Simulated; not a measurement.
A set of 12 reactions (group exchange), with CCSD(T)/CBS values in kJ/mol:

| reaction | ΔE |
| --- | --- |
| `BC(O)(F)Cl` + `FC(F)Cl` → `BC(F)F` + `OC(F)(Cl)Cl` | 18.9 |
| `BCB` + `[Cl][GeH3]` → `B[CH2][GeH2][Cl]` + BH₃ | 10.3 |
| `FC([SiH3])[TeH]` + `[CH2]1[CH2][GaH]1` → `[SiH3][Ga]1[CH2][CH2]1` + `FC[TeH]` | -88.0 |
| `F[SiH2]C(Cl)Br` + `C=[CH][AlH][CH3]` → `[CH3][AlH][SiH2]F` + `C=CC(Cl)Br` | 37.5 |
| `BC(F)BC` + `C=CO[SiH2]F` → `BC(=C)O[SiH2]F` + `CBCF` | -4.9 |
| `NBO` + `[AlH2][SiH3]` → `OB[SiH2][AlH2]` + NH₃ | 129.8 |
| `BC(=N)F` + `CC(C)=O` → `BCC(C)=O` + `N=CF` | -2.5 |
| `[CH3][Ga]([CH3])[NH2]` + `C=NB[SiH3]` → `C=NB(C)[SiH3]` + `[CH3][GaH][NH2]` | -3.5 |
| `CB([SiH3])BS` + `CNN` → `CB(N)[SiH3]` + `CNBS` | -425.0 |
| `SB[SiH2][SeH]` + `N=CO` → `N=C(O)[SiH2][SeH]` + `BS` | 17.0 |
| `N[SiH2]C[SiH2]N` + `[AlH2][SiH2]S` → `N[SiH2][AlH][SiH2]S` + `C[SiH2]N` | -1.1 |
| `C=C=C(O)[SiH3]` + `CO[Si](N)(F)Cl` → `CO[Si](N)(F)[SiH3]` + `C=C=C(O)Cl` | 189.9 |

Program: an electronic-structure code. Geometries: PBE0-D4/def2-TZVP. ΔE: electronic, gas phase. CCSD(T)/CBS is the MP2 limit (def2-TZVPP, def2-QZVPP) plus CCSD(T) − MP2 in def2-TZVPP, frozen cores. This one scheme is used for every species. Functionals use def2-TZVPP. B3LYP here is the variant with VWN-RPA as its local correlation; programs differ in this. Elements past krypton have def2 core potentials. For Br, Ga, Ge, Se, Te outer-core shells are correlated without core-valence functions, which leaves a few kJ/mol of doubt a bond. Scalar relativity is left out up to krypton. Each species was taken in one conformer, which may not be the lowest. Close contacts that the SMILES don't draw, and that count in the energies: O···B 1.81 Å in `BC(O)(F)Cl`; S···Al 2.50 Å in `N[SiH2][AlH][SiH2]S`.

(1) Give the mean, mean absolute and largest difference (level minus CCSD(T)/CBS, kJ/mol) for: PBE-D4, r2SCAN-D4, PBE0-D4, B3LYP-D4, ωB97X-V, B2PLYP, PBE, SCS-MP2/def2-TZVPP, CCSD/def2-TZVPP, HF/def2-QZVPP, MP2/def2-QZVPP, SCS-MP2/def2-QZVPP, HF/CBS(def2), CCSD/CBS(def2). (Estimate.)

The largest T1 diagnostic in the set is 0.017, for `C=NB[SiH3]` (customary mark 0.02).

CCSD(T)/CBS is a level of theory with its own doubt, and the functionals carry their triple-zeta basis error, so these figures describe this set and don't rank the functionals.

Answers

(1) The calculation gave: 
| level | mean | mean absolute | largest |
| --- | --- | --- | --- |
| PBE-D4 | -4.7 | 13.3 | -28.4 |
| r2SCAN-D4 | -0.8 | 5.2 | -12.1 |
| PBE0-D4 | -2.5 | 8.1 | -15.1 |
| B3LYP-D4 | -2.7 | 5.5 | -24.3 |
| ωB97X-V | 2.4 | 5.4 | 21.5 |
| B2PLYP | -0.6 | 3.2 | -8.1 |
| PBE | -4.5 | 13.8 | -29.5 |
| SCS-MP2/def2-TZVPP | 1.5 | 5.1 | 15.8 |
| CCSD/def2-TZVPP | 1.3 | 2.3 | 10.9 |
| HF/def2-QZVPP | 3.3 | 11.0 | -28.4 |
| MP2/def2-QZVPP | 1.7 | 5.8 | 15.7 |
| SCS-MP2/def2-QZVPP | 1.7 | 5.2 | 14.9 |
| HF/CBS(def2) | 3.3 | 11.0 | -28.4 |
| CCSD/CBS(def2) | 1.2 | 2.2 | 6.2 |

Wall-clock times of runs on species here (4 to 15 atoms): PBE-D4/def2-TZVPP single point (48 runs), 0.65 to 5 s each on 2 to 4 threads, plus one NVIDIA H100 GPU for 2 of the runs; r2SCAN-D4/def2-TZVPP single point (48 runs), 0.9 to 9 s each on 2 to 4 threads, plus one NVIDIA H100 GPU for 2 of the runs; wB97X-V/def2-TZVPP single point (48 runs), 1.3 to 14 s each on 2 to 4 threads, plus one NVIDIA H100 GPU for 2 of the runs; CCSD(T)/def2-QZVPP single point (7 runs), 3.9 s to 9.2 min each on 2 threads, plus one NVIDIA H100 GPU for 2 of the runs; PBE0-D4/def2-TZVP relaxation (48 runs), 2 s to 2 min each on 2 to 4 threads, plus one NVIDIA H100 GPU for 2 of the runs; PBE0-D4/def2-TZVP vibrational analysis (37 runs), 3.5 s to 11 min each on 2 to 4 threads. They ran on various AMD EPYC, Arm Neoverse and Intel Xeon processors (where recorded). Some hosts and some GPUs were shared, and the program was a development build.
